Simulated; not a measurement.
`BCC(C)O` + H–F → `CC(O)F` + `BC`  (substitution at a C–C bond)

Gas-phase electronic energies from the program, PBE0-D4/def2-TZVP geometries. CBS: MP2 limit from def2 TZ/QZ plus the TZ coupled-cluster correction, frozen cores. This one scheme is used for every species. DFT in def2-TZVPP. B3LYP here is the variant with VWN-RPA as its local correlation; programs differ in this. One conformer a species, not always the lowest.

Q: Is it downhill or uphill in electronic energy at CCSD(T)/CBS, and by how much? (Best estimate.)

A: the program gave: Uphill: ΔE = +4.0 kJ/mol.

Q: What do these levels give: PBE-D4, PBE0-D4, ωB97X-V, ωB97M-V, B2PLYP, PBE, B3LYP, HF/def2-TZVPP, SCS-MP2/def2-TZVPP, HF/def2-QZVPP, MP2/CBS(def2), CCSD/CBS(def2)? (An estimate is asked.)

A: The calculation gave: PBE-D4 -11.5, PBE0-D4 -8.0, ωB97X-V -13.4, ωB97M-V -10.8, B2PLYP -13.9, PBE -18.3, B3LYP -24.3, HF/def2-TZVPP -27.9, SCS-MP2/def2-TZVPP 0.0, HF/def2-QZVPP -27.3, MP2/CBS(def2) 12.5, CCSD/CBS(def2) 1.8 kJ/mol.

Largest T1 diagnostic among the species: 0.011.

In def2-TZVPP, CCSD(T) changes the Hartree–Fock value by +27.2 kJ/mol (the triples alone add +2.2 kJ/mol) and MP2 changes it by +35.7 kJ/mol. The D4 term adds +10.6 kJ/mol with B3LYP and +6.0 kJ/mol with PBE0; it sums over pairs of atoms, weighted by their polarisabilities, and B3LYP, whose exchange is more repulsive, gets the larger term. From PBE to PBE0 (25 % exact exchange), in def2-TZVPP and without D4, ΔE moves by +4.3 kJ/mol.

Wall-clock times of runs on species here (2 to 14 atoms): PBE-D4/def2-TZVPP single point (4 runs), 0.2 to 11 s each; CCSD(T)/def2-TZVPP single point (4 runs), 0.25 s to 2.8 min each. They ran on 2 to 4 threads of AMD EPYC 7B13 or Intel Xeon at 2.5 GHz (where recorded). Some hosts were shared, and the program was a development build.
